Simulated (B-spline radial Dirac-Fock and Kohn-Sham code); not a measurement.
Calculated with an atomic code on a B-spline grid, using Dirac-Fock (average of configuration) total-energy differences with a finite nucleus, the Breit interaction including its frequency dependence, and self-energy and vacuum-polarisation corrections. Electron correlation is not included.

Question: Identify the element and charge state from the binding energies below (tabulated ground configuration; the least bound level is included).

```
level  binding energy (eV)
    K                963.3
   L1                115.9
 L2,3                93.29
```

Answer: Ne³⁺: Z = 10 with 7 electrons, [He] 2s2 2p3. The hydrogen-like estimate √(E/Ry) = 8.4 for the K level lies 1.6 below Z; the outermost level, at 93.29 eV, points to the charge.

Question: An atom or ion in its tabulated ground configuration has these computed binding energies (the last is its least bound level). Which is it?

| level | binding energy (eV) |
| --- | --- |
| K | 14339.5 |
| L1 | 1943.9 |
| M1 | 308.9 |
| M4 | 106.4 |
| M5 | 105.2 |
| N1 | 41.68 |
| N2,3 | 24.15 |

Answer: Kr⁺: Z = 36 with 35 electrons, [Ar] 3d10 4s2 4p5. The hydrogen-like estimate √(E/Ry) = 32.5 for the K level lies 3.5 below Z; the outermost level, at 24.15 eV, points to the charge.

Question: Identify the element and charge state from the binding energies below (tabulated ground configuration; the least bound level is included).

```
level  binding energy (eV)
   1s              32706.0
   2s               5812.8
2p1/2               5485.6
2p3/2               5213.1
   3s               1806.2
3p1/2               1672.2
   3d               1385.8
```

Answer: Te²⁵⁺: Z = 52 with 27 electrons, [Ar] 3d9. The hydrogen-like estimate √(E/Ry) = 49.0 for the K level lies 3.0 below Z (screening lowers it, relativity raises it); the outermost level, at 1385.8 eV, points to the charge.

Question: Identify the element and charge state from the binding energies below (tabulated ground configuration; the least bound level is included).

| level | binding energy (eV) |
| --- | --- |
| K | 125238.3 |
| M2 | 6020.0 |
| M3 | 4979.4 |
| M5 | 4165.1 |
| N1 | 1895.3 |
| N5 | 1103.8 |
| P2,3 | 229.1 |

Answer: Am¹⁴⁺: Z = 95 with 81 electrons, [Xe] 4f14 5d10 6s2 6p1. The hydrogen-like estimate √(E/Ry) = 95.9 for the K level lies 0.9 above Z (screening lowers it, relativity raises it); the outermost level, at 229.1 eV, points to the charge.
